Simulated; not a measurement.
Input (CCSD(T)/cc-pVTZ):

Input:
```yaml
crystal:
  periodic: [false, false, false]
  atoms:
    - {symbol: B, position_ang: [-0.00000000, -0.00000000, -1.12599825]}
    - {symbol: Cl, position_ang: [0.00000000, 0.00000000, 0.46627717]}
    - {symbol: H, position_ang: [-0.00000000, -0.00000000, -2.29672064]}
basis:
  gaussian:
    orbitals: cc-pVTZ
total_charge: 1
magnetization: {spin_polarized: false}
correlation: {method: ccsd_t, electrons: outside_noble_gas}
```

Output:

```
WARN dft: RAYON_NUM_THREADS=1 ignored (pool sized by the plan → 1); use --threads N
Functional definition: HF
integrals: 0.05 GiB planned
452 factors; integrals over basis functions are off by at most 1.6e-3 eV
mean field: 0.12 GiB planned
mean field evaluation 1: about -13182.2317 eV, gradient 2.2e1 eV
mean field evaluation 2: about -13182.2327 eV, gradient 2.2e1 eV
mean field evaluation 4: about -13183.6907 eV, gradient 1.7e0 eV
mean field evaluation 8: about -13183.7039 eV, gradient 2.0e-5 eV
mean field evaluation 16: about -13183.7034 eV, gradient 3.7e-1 eV
mean field -13183.70390611 eV, -484.4921823141 hartree, gradient 1.3e-6 eV, S^2 0.000000; 0 other end points of the search recorded, 0 dependent functions left out
6 core orbitals not correlated
reference -13183.70390611 eV, -484.4921823141 hartree; 5, 5 occupied and 67, 67 virtual orbitals, 452 factors
second order -7.03482547 eV of doubles, -0.00000000 eV of singles
coupled cluster: 0.13 GiB planned
cycle   1  -7.44104999 eV  change   -4.1e-1 eV  update   6.8e-2
cycle   2  -7.63625357 eV  change   -2.0e-1 eV  update   2.0e-2
cycle   3  -7.69123022 eV  change   -5.5e-2 eV  update   1.3e-2
cycle   4  -7.68435000 eV  change    6.9e-3 eV  update   3.5e-3
cycle   5  -7.68388667 eV  change    4.6e-4 eV  update   1.0e-3
cycle   6  -7.68383986 eV  change    4.7e-5 eV  update   2.3e-4
cycle   7  -7.68385679 eV  change   -1.7e-5 eV  update   4.8e-5
cycle   8  -7.68387223 eV  change   -1.5e-5 eV  update   1.6e-5
cycle   9  -7.68386890 eV  change    3.3e-6 eV  update   3.9e-6
perturbative correction -0.34429012 eV, -0.0126524286 hartree
Total energy: -13191.73206513 eV, -484.7872117163 hartree
```
